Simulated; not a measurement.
Values are calculated unless marked as measured or tabulated.
All-electron atom: neutral hassium in [Rn] 5f14 6d6 7s2 (the NIST ground configuration). Level of theory: scalar-relativistic Kohn-Sham, PBE, spin-polarised, spherical densities, point nucleus; open shells are filled with parallel spins first (spin-orbit coupling, left out, can overturn this in heavy ions); hard spherical wall at 8 bohr (a radial shooting solver on a logarithmic mesh with Libxc functionals).

Radial electron density D(r) = 4 pi r^2 rho(r):

| r (bohr) | D(r) (e/bohr) | spin D(r) |
|---|---|---|
| 0.0008617 | 48.56 | 0.00000424 |
| 0.001177 | 66.30 | 0.00000420 |
| 0.001608 | 88.17 | 0.00000157 |
| 0.00218 | 112.5 | -0.00000772 |
| 0.002978 | 137.7 | -0.0000344 |
| 0.004068 | 158.1 | -0.000101 |
| 0.005558 | 167.4 | -0.000251 |
| 0.007532 | 162.1 | -0.000538 |
| 0.01029 | 147.3 | -0.000987 |
| 0.01406 | 141.7 | -0.00121 |
| 0.01905 | 164.7 | 0.000586 |
| 0.02603 | 207.9 | 0.00991 |
| 0.03556 | 222.0 | 0.0370 |
| 0.04819 | 189.7 | 0.0849 |
| 0.06584 | 182.2 | 0.122 |
| 0.08994 | 219.9 | 0.0704 |
| 0.1229 | 188.7 | -0.0179 |
| 0.1665 | 148.3 | 0.0880 |
| 0.2275 | 170.6 | 0.190 |
| 0.3108 | 113.2 | 0.000694 |
| 0.4212 | 66.31 | 0.267 |
| 0.5755 | 66.02 | 0.348 |
| 0.7862 | 42.14 | -0.0839 |
| 1.065 | 22.96 | 0.988 |
| 1.456 | 11.72 | 2.42 |
| 1.989 | 5.472 | 2.13 |
| 2.717 | 2.474 | 0.986 |
| 3.682 | 0.8405 | 0.249 |
| 5.03 | 0.1543 | 0.0261 |
| 6.872 | 0.008732 | 0.000481 |

D(r) has 5 maxima, at r = 0.00578, 0.0328, 0.0951, 0.226, 0.523 bohr, and minima at 0.0131, 0.0584, 0.164, 0.438 bohr, inside which lie 1.79, 10.55, 30.35, 63.00 electrons.

Time and hardware: the run behind this took 0.45 s on one thread (processor not recorded).
